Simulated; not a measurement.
Reaction (formal exchange of groups at a Te–C bond): `FC1N=C1[TeH]` + `C=CC` → `C=CC[TeH]` + `FC1C=N1`

Gas-phase electronic energies from the program, PBE0-D4/def2-TZVP geometries. CCSD(T)/CBS is the MP2 limit (def2-TZVPP, def2-QZVPP) plus CCSD(T) − MP2 in def2-TZVPP, frozen cores. Functionals use def2-TZVPP. def2 core potentials past Kr. For Te outer-core shells are correlated without core-valence functions, which leaves a few kJ/mol of doubt a bond. Each species was taken in one conformer, which may not be the lowest.

```
         level  ΔE (kcal/mol)
       ωB97M-V            6.2
     CAM-B3LYP            7.3
 HF/def2-TZVPP            5.7
MP2/def2-TZVPP            6.3
```

Task: What does CCSD(T)/CBS give? (An estimate is asked.)

Result: Computed: +5.4 kcal/mol. The listed levels differ from it by 0.8, 1.9, 0.3, 0.9 kcal/mol.

Largest T1 diagnostic among the species: 0.013.

From PBE to PBE0 (25 % exact exchange), in def2-TZVPP and without D4, ΔE moves by −1.1 kcal/mol. Leaving LDA and LC-ωPBE aside and taking each functional with its dispersion term where it has one, the values, not all of them listed here, spread over 2.6 kcal/mol, from ωB97M-V to B97M-V. At CCSD(T), def2-SVP lies +0.9 kcal/mol from the extrapolated value and def2-TZVPP +0.6 kcal/mol.

CCSD(T)/CBS has its own doubt, a few kJ/mol and more with outer-core shells, so smaller differences from it don't rank the levels.

Wall times of runs on species here (6 to 10 atoms): PBE0-D4/def2-TZVPP single point (4 runs), 1.2 to 2.3 s each; B97M-V/def2-TZVPP single point (4 runs), 3.1 to 7 s each; MP2/def2-QZVPP single point (4 runs), 7.5 to 14 s each; PBE0-D4/def2-TZVP vibrational analysis (4 runs), 38 to 89 s each. They ran on 2 to 4 threads of Arm Neoverse V1 (where recorded). Some hosts were shared, so the times are rough. The program was a development build.
